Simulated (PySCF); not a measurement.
CH₇B₂NO.
Atom-mapped SMILES: `[BH2:1][NH:2][BH:3][O:4][CH3:5]` (hydrogens: H6, H7 on B1; H8 on N2; H9 on B3; H10, H11, H12 on C5)

Method used: PySCF 2.14.0, PBE0-D3(BJ)/def2-SVP geometry optimisation, gas phase.

Problem. List the bond lengths, angles and torsions at this level.

Solution. 
| bond | length (pm) | order |
| --- | --- | --- |
| B1–N2 | 140.7 | single |
| N2–B3 | 143.4 | single |
| B3–O4 | 135.0 | single |
| O4–C5 | 140.2 | single |
| B1–H6, B1–H7 | 120.9 | single |
| N2–H8 | 101.7 | single |
| B3–H9 | 121.1 | single |
| C5–H10, C5–H11, C5–H12 | 110.2 | single |

Bonds in one row agree within 1 pm and their mean is given. Orders are formal, as drawn. A selection of angles:
| angle | degrees |
| --- | --- |
| N2–B1–H6 | 119.6 |
| H6–B1–H7 | 121.3 |
| B1–N2–B3 | 126.5 |
| B1–N2–H8 | 118.1 |
| B3–N2–H8 | 115.3 |
| N2–B3–O4 | 117.9 |
| N2–B3–H9 | 120.4 |
| O4–B3–H9 | 121.7 |
| B3–O4–C5 | 122.8 |
| O4–C5–H10 | 109.6 |
| O4–C5–H12 | 111.9 |
| H10–C5–H11 | 108.1 |
| H10–C5–H12 | 108.8 |

Dihedral angles: B1–N2–B3–O4 180° (antiperiplanar); N2–B3–O4–C5 179° (antiperiplanar).

B3 (three-coordinate boron) is planar (angles 121.7°, 120.4° and 117.9°, sum 360.0°, 0.00 Å off the plane of its three neighbours). N2 (boron-bound nitrogen) is planar (angles 126.5°, 118.1° and 115.3°, sum 360.0°, 0.00 Å off the plane of its three neighbours). B1 (three-coordinate boron) is planar (angles 121.3°, 119.6° and 119.1°, sum 360.0°, 0.00 Å off the plane of its three neighbours). The 5 heavy atoms lie in one plane (0.007 Å rms). Of the pairs four or more bonds apart, H9···H12 is among the closest relative to their van der Waals radii: 2.36 Å, 98 % of the sum of Bondi's values. The 2 B–N bonds span 1.407 Å (B1–N2, drawn single) to 1.434 Å (N2–B3, drawn single), a spread of 0.027 Å.

PBE0-D3(BJ)/def2-SVP frequencies: not computed here. One conformer, not necessarily the lowest.

On x86-64 server, one thread, no GPU, on a shared host, this took 42 s wall. These figures are those of the optimisation.
